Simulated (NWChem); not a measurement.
```json
[
 {"": "A", "SMILES": "[OH][Bi]([OH])[TeH]", "formula": "BiH3TeO2", "geometry optimised at": "PBE0/def2-SVP"},
 {"": "B", "SMILES": "[CH3][In]([NH2])[OH]", "formula": "CH6InNO", "geometry optimised at": "PBE-D3(BJ)/def2-SVP"},
 {"": "C", "SMILES": "C[O][Zn][I]", "formula": "CH3IOZn", "geometry optimised at": "PBE-D3(BJ)/def2-SVP"},
 {"": "D", "SMILES": "[SeH][SiH](O)O", "formula": "SiH4SeO2", "geometry optimised at": "PBE0/def2-SVP"}
]
```

Problem. Rank by vertical ionisation energy (ΔSCF), lowest first, as NWChem gives it at LDA (Slater exchange, VWN5)/def2-SVP; def2 core potentials past Kr. Flexible species stand in one conformer each, which need not be the lowest.

Solution. A (8.52 eV), B (8.78 eV), C (9.02 eV), D (9.51 eV)
